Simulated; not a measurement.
Reaction (redistribution): `B[SiH](F)CC` + `O[SiH2]N[SiH3]` → `CC[SiH](O)F` + `B[SiH2]N[SiH3]`

Computed with an electronic-structure code on PBE0-D4/def2-TZVP structures; ΔE is electronic, products minus reactants. CBS: MP2 limit from def2 TZ/QZ plus the TZ coupled-cluster correction, frozen cores. DFT in def2-TZVPP. B3LYP here is the variant with VWN-RPA as its local correlation; programs differ in this. Each species was taken in one conformer, which may not be the lowest.

| level | ΔE (kJ/mol) | difference from CCSD(T)/CBS |
| --- | --- | --- |
| r2SCAN-D4 | -9.3 | -1.4 |
| PBE0-D4 | -9.4 | -1.5 |
| B3LYP-D4 | -8.0 | -0.1 |
| ωB97X-V | -8.4 | -0.5 |
| ωB97M-V | -8.9 | -1.0 |
| PBE | -8.1 | -0.2 |
| r2SCAN | -9.3 | -1.4 |
| PBE0 | -9.3 | -1.4 |
| B3LYP | -7.8 | 0.1 |
| SCS-MP2/def2-TZVPP | -7.5 | 0.4 |
| CCSD/def2-TZVPP | -9.2 | -1.3 |
| CCSD(T)/def2-TZVPP | -9.0 | -1.1 |
| HF/def2-QZVPP | -8.4 | -0.5 |
| SCS-MP2/def2-QZVPP | -6.9 | 1.0 |
| HF/CBS(def2) | -8.4 | -0.5 |
| MP2/CBS(def2) | -7.1 | 0.8 |
| CCSD(T)/CBS | -7.9 | 0 |

Largest T1 diagnostic among the species: 0.011.

CCSD(T)/CBS has its own doubt, a few kJ/mol and more with outer-core shells, so smaller differences from it don't rank the levels.

Wall-clock times of runs on species here (11 to 13 atoms): PBE0-D4/def2-TZVPP single point (4 runs), 2.2 to 3.2 s each; PBE0-D4/def2-TZVP vibrational analysis (2 runs), 2.2 to 2.9 min each. They ran on 4 threads of Arm Neoverse V1 or Arm Neoverse V2 (where recorded). Some hosts were shared, and the program was a development build.
